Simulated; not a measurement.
Values are calculated unless marked as measured or tabulated.
Task: Coulomb parameter of the 4d shell of the molybdenum ion Mo3+ in the model configuration [Kr] 4d1 5p2, as a second difference U = [E(n + 0.5) + E(n - 0.5) - 2 E(n)] / (0.5)^2 with all orbitals relaxed. "Bare": the charge of the atom changes with n. "Screened": the 5p shell takes up the change at fixed total charge, which measures U(4d,4d) + U(5p,5p) - 2 U(4d,5p). Code: a radial shooting solver on a logarithmic mesh with Libxc functionals. Model: Dirac Kohn-Sham, PBE, spin-unpolarised, spherical densities, finite nucleus; open shells are shared between the two j in proportion to 2j + 1; Fermi nuclear charge, rms radius 4.4091 fm. Estimate both.

Result: U(bare) = 13.319 eV, U(screened by 5p) = 2.458 eV.

Run times: 5 timed runs behind this took 0.1 s of wall time each, on one thread (processor not recorded).
